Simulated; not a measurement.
Tl4+, 77 electrons, occupied as [Xe] 4f14 5d9 (the NIST ground configuration).

Method: scalar-relativistic Kohn-Sham, PBE, spin-polarised, spherical densities, finite nucleus; open shells are filled with parallel spins first (spin-orbit coupling, left out, can overturn this in heavy ions); Fermi nuclear charge, rms radius 5.4759 fm; computed with a radial shooting solver on a logarithmic mesh with Libxc functionals.

Energy parts (eV):
part                       energy
total                  -550669.66
kinetic                 619842.28
electron-nucleus      -1369424.94
Hartree                 209167.12
exchange-correlation    -10254.11

Orbitals (lengths in bohr, moments of r in powers of bohr):
orbital	occ.	eigenvalue (eV)	<r>	<r^2>
1s down	1	-85627.53	0.01632	0.0003690
1s up	1	-85627.53	0.01632	0.0003690
2s up	1	-15285.52	0.06876	0.005606
2s down	1	-15285.42	0.06876	0.005606
2p up	3	-13158.51	0.06235	0.004755
2p down	3	-13158.43	0.06235	0.004755
3s up	1	-3684.055	0.1776	0.03608
3s down	1	-3684.016	0.1776	0.03608
3p up	3	-3071.503	0.1793	0.03727
3p down	3	-3071.460	0.1793	0.03727
3d up	5	-2435.529	0.1624	0.03088
3d down	5	-2435.456	0.1624	0.03088
4s up	1	-858.3323	0.3917	0.1731
4s down	1	-858.2377	0.3917	0.1731
4p up	3	-657.4283	0.4175	0.1981
4p down	3	-657.3408	0.4175	0.1981
4d up	5	-421.5387	0.4397	0.2232
4d down	5	-421.4372	0.4397	0.2231
5s up	1	-177.1543	0.8753	0.8582
5s down	1	-176.5632	0.8745	0.8565
4f up	7	-160.5154	0.4674	0.2625
4f down	7	-160.3813	0.4671	0.2621
5p up	3	-122.0809	0.9999	1.126
5p down	3	-121.3706	0.9991	1.125
5d up	5	-59.8240	1.296	1.928
5d down	4	-59.0561	1.298	1.936

The highest occupied level is 5d down at -59.056 eV. Summed over all electrons, <r^2> = 33.94 bohr^2, which gives a Langevin (diamagnetic) susceptibility term of -26.9 x 10^-6 cm^3/mol.

Timing: the run behind this took 0.25 s of wall time on one thread (processor not recorded).
